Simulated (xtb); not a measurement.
C5H6O, SMILES C=C[C@H]1C=CO1. All values are semi-empirical tight-binding results from xtb (GFN2-xTB unless named), good for trends rather than for accurate numbers. Geometry optimised at GFN2-xTB. The structure was generated by enumeration; whether it is a known compound was not checked. Other conformers were not sampled.

Optimised geometry:

Bonds (Å): C1–C2 1.319, C1–H7 1.077, C1–H8 1.076, C2–C3 1.489, C2–H9 1.082, C3–C4 1.514, C3–O6 1.452, C3–H10 1.094, C4–C5 1.333, C4–H11 1.067, C5–O6 1.376, C5–H12 1.073. Bond angles (°): C2–C1–H7 121.0, C2–C1–H8 121.8, H7–C1–H8 117.2, C1–C2–C3 124.4, C1–C2–H9 122.0, C3–C2–H9 113.6, C2–C3–C4 116.8, C2–C3–O6 115.4, C2–C3–H10 111.3, C4–C3–O6 87.0, C4–C3–H10 114.5, O6–C3–H10 109.9, C3–C4–C5 87.1, C3–C4–H11 134.6, C5–C4–H11 138.3, C4–C5–O6 97.8, C4–C5–H12 139.7, O6–C5–H12 122.4, C3–O6–C5 88.1.

Computed properties:
```
Item                                            Result
---------------------------------------  -------------
orbital gap                                    4.65 eV
dipole moment                                   1.32 D
zero-point energy                        58.5 kcal/mol
G − E(el) at 298.15 K (modified RRHO)    40.1 kcal/mol
static polarisability (D4 model)            61.0 bohr³
solvation energy, GFN2-xTB/ALPB(water)   -1.4 kcal/mol
solvation energy, GFN2-xTB/ALPB(hexane)  -4.4 kcal/mol
```

Computed IR lines (harmonic; lines under 4 % of the strongest left out, lines within 3 cm⁻¹ merged):
ν (cm⁻¹): 242 (w), 436 (w), 576 (m), 658 (w), 693 (m), 824 (w), 882 (w), 906 (m), 935 (m), 960 (s), 999 (m), 1016 (m), 1031 (s), 1091 (m), 1171 (m), 1213 (vs), 1271 (m), 1280 (s), 1634 (s), 1712 (m), 2924 (s), 3062 (s), 3111 (m), 3141 (vs), 3205 (m) (against the strongest line: vs over 80 %, s over 45 %, m over 15 %, w over 4 %, vw less)

Computed atomic charges and the Wiberg bond orders between heavy atoms:
charges (e) C1 -0.08, C2 -0.04, C3 0.12, C4 -0.09, C5 0.10, O6 -0.29, H7 0.06, H8 0.05, H9 0.04, H10 0.05, H11 0.04, H12 0.04. Bond orders C1–C2 1.97, C2–C3 1.01, C3–C4 0.98, C4–C5 1.82, C3–O6 0.94, C5–O6 1.06.
